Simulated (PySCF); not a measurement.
Species: W(OCMe2)(CO)5, C8H6O6W (singlet state).
Structure used (PBE0-D3(BJ)/def2-SVP), in Å, numbered top down from 1:
```xyz
21
C8H6O6W angstrom
W      0.525   -0.482   -1.360
O      0.306   -0.355    0.874
C     -0.355    0.288    1.683
C     -0.200    0.013    3.141
C     -1.322    1.337    1.241
H      0.186    0.914    3.646
H     -1.183   -0.202    3.591
H      0.485   -0.828    3.305
H     -2.175    0.843    0.747
H     -0.852    1.978    0.480
H     -1.697    1.945    2.073
C      0.793   -0.694   -3.314
O      0.947   -0.813   -4.451
C      2.568   -0.690   -1.091
O      3.702   -0.807   -0.993
C     -1.485   -0.274   -1.711
O     -2.601   -0.152   -1.956
C      0.765    1.541   -1.613
O      0.899    2.665   -1.808
C      0.309   -2.536   -1.216
O      0.200   -3.675   -1.195
```

The closed-shell ground state was solved at several levels (PySCF, density fitting, gas phase). Atoms past krypton carry effective core potentials; spin–orbit coupling is left out.

```
                        level  basis functions  HOMO (eV)  LUMO (eV)  gap (eV)  dipole (D)
          CAM-B3LYP/def2-SVPD              381      -7.14      -0.95      6.19        8.11
KT2/pcSseg-1 (def2-TZVP on W)              308      -5.39      -2.92      2.47        7.31
```

Task: What might PBE0/pcSseg-1 (def2-TZVP on W) (308 basis functions) give for the same quantities?

Result: HOMO -6.11 eV, LUMO -1.96 eV, gap 4.15 eV, dipole 7.75 D.

Task: Over all these levels, which gives the widest orbital gap and which the narrowest?

Result: CAM-B3LYP/def2-SVPD (range-separated hybrid) has the widest, 6.19 eV, and KT2/pcSseg-1 (def2-TZVP on W) (GGA) the narrowest, 2.47 eV. Functional and basis both differ between the two, so the spread mixes both effects.

Task: How far do the dipole and the HOMO energy spread over the levels?

Result: The dipole runs from 7.31 to 8.11 D (mean 7.72 D) and the HOMO from -7.14 to -5.39 eV.

Wall times with 21 atoms in the input: KT2/pcSseg-1 W:def2-TZVP NMR shielding, 73 s; PBE0/pcSseg-1 W:def2-TZVP NMR shielding, 90 s; TDDFT CAM-B3LYP/def2-SVPD, 3 min. They ran on 2 threads of Intel Xeon Platinum 8488C. This isn't a like-for-like benchmark. The hosts were shared with other jobs, which can slow a run.
